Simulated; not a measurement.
Coulomb parameter of the 5f shell of the uranium ion U2+ in the model configuration [Rn] 5f3 7s1, as a second difference U = [E(n + 0.25) + E(n - 0.25) - 2 E(n)] / (0.25)^2 with all orbitals relaxed. "Bare": the charge of the atom changes with n. "Screened": the 7s shell takes up the change at fixed total charge, which measures U(5f,5f) + U(7s,7s) - 2 U(5f,7s). Calculated with a radial shooting solver on a logarithmic mesh with Libxc functionals: scalar-relativistic Kohn-Sham, LDA (Slater exchange, Perdew-Wang correlation), spin-unpolarised, spherical densities, point nucleus.

case                 configuration  E - E(n) (eV)
start                 [Rn] 5f3 7s1          0.000
bare +0.25         [Rn] 5f3.25 7s1         -4.150
bare -0.25         [Rn] 5f2.75 7s1          4.924
screened +0.25  [Rn] 5f3.25 7s0.75         -0.432
screened -0.25  [Rn] 5f2.75 7s1.25          0.636

U(bare) = 12.390 eV, U(screened by 7s) = 3.254 eV, against the Slater integral F0(5f,5f) = 17.336 eV with frozen orbitals.

Time and hardware: 5 timed runs behind this took 0.21 s of wall time each, on one thread (processor not recorded).
